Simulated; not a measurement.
Q: Charge is removed step by step from the 2s level of the titanium ion Ti+, starting from [Ar] 3d2 4s1. Method: scalar-relativistic Kohn-Sham, PBE, spin-unpolarised, spherical densities, point nucleus; computed with a radial shooting solver on a logarithmic mesh with Libxc functionals. At the starting occupation the eigenvalue is -544.18 eV. Estimate the energy to remove one whole electron from this level, the eigenvalue at the end, and how far E(n) bends from a straight line.

A: Delta-SCF 566.22 eV; final eigenvalue -589.15 eV; the deviation from the straight line is -5.627 eV at 0.5 electron removed, the largest on the grid computed. Slater's transition state (half an electron removed) gives 566.16 eV. Integrating minus the eigenvalue over the occupation (Janak's theorem) gives 566.33 eV. In this scalar-relativistic scheme the density is built from large components alone, so the theorem holds only approximately. The mean slope of the eigenvalue, de/dn, is 45.0 eV per electron.

Timing: 5 timed runs behind this took 0.11 s of wall time each, on one thread (processor not recorded).
